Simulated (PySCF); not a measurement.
Run record: geometry optimisation, `CC(C)(C)C(=O)F` (pivaloyl fluoride).

Computed with PBE0-D3(BJ)/def2-SVP geometry optimisation, gas phase (PySCF 2.14.0). Start geometry: GFN2-xTB. The command runs a driver script over a list of jobs; the input below is this job's line of settings and its coordinates in Å.

Command:
```bash
OMP_NUM_THREADS=1 python probes_run.py task.json out
```

Input:
```
{"job": {"xc": "PBE0", "basis": "def2-SVP", "d3": "d3bj", "grid": 1, "shake": 0.01, "kind": "geom"}, "charge": 0, "multiplicity": 1}
C      0.154400     1.276310    -0.800810
C     -0.062640     0.035010     0.032690
C     -0.458230    -1.153950    -0.863220
C      1.249440    -0.279370     0.825770
C     -1.179370     0.266470     1.001100
O     -1.861770     1.226170     1.175260
F     -1.376780    -0.829510     1.800010
H      0.404630     2.152550    -0.175780
H      0.931440     1.156350    -1.506160
H     -0.782790     1.542060    -1.330960
H      0.358960    -1.353810    -1.547710
H     -1.337420    -0.934880    -1.411350
H     -0.634560    -2.032660    -0.264350
H      1.460380     0.549620     1.491290
H      1.074110    -1.184990     1.435090
H      2.041160    -0.437760     0.149870
```

Output:
```
step   0  E = -370.35933373  max force = 0.050978
step   1  E = -370.36530476  max force = 0.006933
step   2  E = -370.36568136  max force = 0.002849
step   3  E = -370.36577877  max force = 0.001216
step   4  E = -370.36584611  max force = 0.001611
step   5  E = -370.36596738  max force = 0.005571
step   6  E = -370.36602459  max force = 0.006077
step   7  E = -370.36608181  max force = 0.001348
step   8  E = -370.36609112  max force = 0.000412
optimisation converged
```

Energies in Eh; «max force» is the largest Cartesian gradient component in Eh/bohr.

Question: How much energy does the optimisation release, in eV?

Answer: E(step 0) − E(last step) = 0.006757 Eh, which is 0.184 eV.

Question: Give the first gradient maximum in eV/Å.

Answer: With 1 Eh/bohr = 51.422 eV/Å, 2.621 eV/Å.

Summary of the converged run: final energy -370.36609 Eh after 8 steps; dipole 2.87 D.

Question: Where do the atoms end?

Answer: 0.034 Å rms from the input after alignment:
```
atom  x, y, z in Å
C1     0.1915    1.3550   -0.6815
C2    -0.0566    0.0370    0.0445
C3    -0.4903   -1.0557   -0.9423
C4     1.1996   -0.4128    0.8030
C5    -1.1753    0.2391    1.0429
O6    -1.8030    1.2189    1.2575
F7    -1.4304   -0.8893    1.7319
H8     0.4658    2.1518    0.0247
H9     1.0105    1.2350   -1.4062
H10   -0.7067    1.6856   -1.2226
H11    0.3072   -1.2181   -1.6829
H12   -1.4028   -0.7651   -1.4849
H13   -0.6821   -2.0071   -0.4264
H14    1.5306    0.3548    1.5191
H15    1.0210   -1.3468    1.3540
H16    2.0178   -0.5845    0.0873
```

The run took 74 s on Arm Neoverse V1, one thread, shared host, and the process peaked at 0.59 GiB of memory.
Labels such as C1 count atoms from 1, the log's own numbers from 0.
